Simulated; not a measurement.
**Loss of H2: C2H9GeN → C2H7GeN + H2**

Species: C2H9GeN `C[N](C)[GeH3]`, singlet; C2H7GeN `C[N](C)[GeH]`, singlet; H2 (hydrogen), singlet. 

Shapes, held fixed at every level: PBE0-D4/def2-TZVP. Flexible molecules stand in one conformer, not always the lowest. Programs: an electronic-structure code. The zero-point and thermal change to 298 K, harmonic and unscaled (PBE0-D4/def2-TZVP), is -9.5 kJ/mol.

**Question.** Estimate ΔH(298 K) of this reaction.

**Answer.** The highest level, CCSD(T)/def2-TZVPP, gives ΔH(298 K) = +83.4 kJ/mol; the levels span +59.9 to +95.2. The column of differences is taken from that level and isn't an error. No measured value is set beside it here. Relativity is left out for Ge. Outer-core shells of Ge are correlated in most correlated rows, in sets that cover them unevenly. Core time is wall time times threads, on shared x86 and Arm servers, and rough.

| level | kind | ΔH(298 K) (kJ/mol) | less CCSD(T)/def2-TZVPP | core time (sum over the molecules) |
| --- | --- | --- | --- | --- |
| HF/def2-TZVPP | Hartree–Fock | +95.2 | +11.8 | – |
| r2SCAN-D4/def2-TZVPP | meta-GGA | +79.7 | -3.7 | 31 s |
| B3LYP-D4/def2-TZVPP | global hybrid | +59.9 | -23.5 | 31 s |
| PBE0-D4/def2-TZVPP | global hybrid | +84.1 | +0.7 | 19 s |
| r2SCAN0-D4/def2-TZVPP | global hybrid | +92.5 | +9.1 | 32 s |
| wB97M-V/def2-TZVPP | range-separated hybrid | +75.0 | -8.4 | 77 s |
| B2PLYP/def2-TZVPP | double hybrid | +68.7 | -14.7 | 37 s |
| CCSD(T)/def2-TZVPP | coupled cluster or CI | +83.4 | 0.0 | 23 min |

Run times: 24 timed runs behind this (inputs of 2 to 13 atoms) took 0.05 s to 5 min of wall time each (median 2.1 s), on 2 to 4 threads of AMD EPYC 9R45 or Arm Neoverse V1 (where recorded). Among them: PBE0-D4/def2-TZVPP single point (3 runs), 0.05 to 3.6 s each; PBE0-D4/def2-TZVP vibrational analysis (3 runs), 0.15 s to 3.4 min each. Each time covers all that its run computed. Some hosts were shared, so the times are rough. The program was a development build.
